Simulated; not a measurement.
Problem. The table gives one normalised radial function P(r) = r R(r) of Lr89+ in [Ne] 3s2 3p2 (r in bohr). Method: non-relativistic Kohn-Sham, LB94 model potential, spin-polarised, spherical densities, point nucleus; open shells are filled with parallel spins first (spin-orbit coupling, left out, can overturn this in heavy ions); relativity is left out, which matters for an element this heavy; computed with a radial shooting solver on a logarithmic mesh with Libxc functionals.

r	P
0.001611	0.0491
0.001787	0.0599
0.001999	0.0741
0.002218	0.0902
0.002481	0.1113
0.002753	0.1352
0.003079	0.1663
0.003417	0.2012
0.003821	0.2466
0.00424	0.2971
0.004743	0.3623
0.005305	0.4404
0.005886	0.5263
0.006584	0.6354
0.007306	0.7540
0.008171	0.9025
0.009067	1.0616
0.01014	1.2574
0.01125	1.4630
0.01259	1.7104
0.01397	1.9635
0.01562	2.2588
0.01733	2.5503
0.01939	2.8761
0.02151	3.1814
0.02406	3.5012
0.0267	3.7764
0.02986	4.0327
0.03314	4.2168
0.03706	4.3390
0.04113	4.3670
0.046	4.2928
0.05145	4.1042
0.05709	3.8289
0.06386	3.4369
0.07085	3.0040
0.07925	2.4936
0.08794	2.0102
0.09836	1.5144
0.1091	1.1045
0.1221	0.7382
0.1355	0.4759
0.1515	0.2744
0.1681	0.1518
0.188	0.0729
0.2086	0.0334
0.2334	0.0128
0.259	0.0046
0.2896	0.0013
0.3214	0.0004
0.3595	0.0001
0.3989	0.0000
0.4461	0.0000

Which n and l does it have? It may be an empty orbital.

Solution. n = 2, l = 1: the number of nodes gives n - l - 1 = 0, the rise at small r (about r^(l+1)) gives l, and the extent must fit the shell. The curve is that of 2p down; the table hardly tells the two spins apart. 2p down: eigenvalue -30587 eV, 0 radial nodes, <r> = 0.0508 bohr, 90 % of the charge inside 0.0816 bohr.

The run behind this took 0.08 s of wall time on one thread (processor not recorded).
